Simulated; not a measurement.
`OC1([SiH3])CC1` + H₂Se → `OC1([SeH])CC1` + SiH₄  (substitution at a C–Si bond)

Calculated with an electronic-structure code (gas phase, PBE0-D4/def2-TZVP geometries, no zero-point term in ΔE). CBS: MP2 limit from def2 TZ/QZ plus the TZ coupled-cluster correction, frozen cores. This one scheme is used for every species. DFT in def2-TZVPP. B3LYP here is the variant with VWN-RPA as its local correlation; programs differ in this. For Se outer-core shells are correlated without core-valence functions, which leaves a few kJ/mol of doubt a bond. Scalar relativity is left out up to krypton. Each species was taken in one conformer, which may not be the lowest.

```csv
level,ΔE (kJ/mol),difference from CCSD(T)/CBS
r2SCAN-D4,22.8,-0.5
B3LYP-D4,22.6,-0.7
ωB97M-V,25.0,1.7
B2PLYP,21.4,-1.9
PBE,20.7,-2.6
r2SCAN,22.5,-0.8
PBE0,22.9,-0.4
B3LYP,22.9,-0.4
HF/def2-TZVPP,25.0,1.7
MP2/def2-TZVPP,17.0,-6.3
CCSD(T)/def2-TZVPP,20.5,-2.8
HF/def2-QZVPP,25.7,2.4
MP2/def2-QZVPP,18.8,-4.5
SCS-MP2/def2-QZVPP,19.3,-4.0
HF/CBS(def2),25.8,2.5
MP2/CBS(def2),19.8,-3.5
CCSD(T)/CBS,23.3,0
```

Largest T1 diagnostic among the species: 0.011.

In def2-TZVPP, CCSD(T) changes the Hartree–Fock value by −4.5 kJ/mol (the triples alone add −1.7 kJ/mol) and MP2 changes it by −8.0 kJ/mol.

CCSD(T)/CBS has its own doubt, a few kJ/mol and more with outer-core shells, so smaller differences from it don't rank the levels.

Wall-clock times of runs on species here (3 to 13 atoms): PBE0-D4/def2-TZVPP single point (4 runs), 0.45 to 3.8 s each; CCSD(T)/def2-TZVPP single point (4 runs), 1 s to 4.9 min each. They ran on 2 to 4 threads of various AMD EPYC, Arm Neoverse and Intel Xeon processors (where recorded). Some hosts were shared, so the times are rough. The program was a development build.
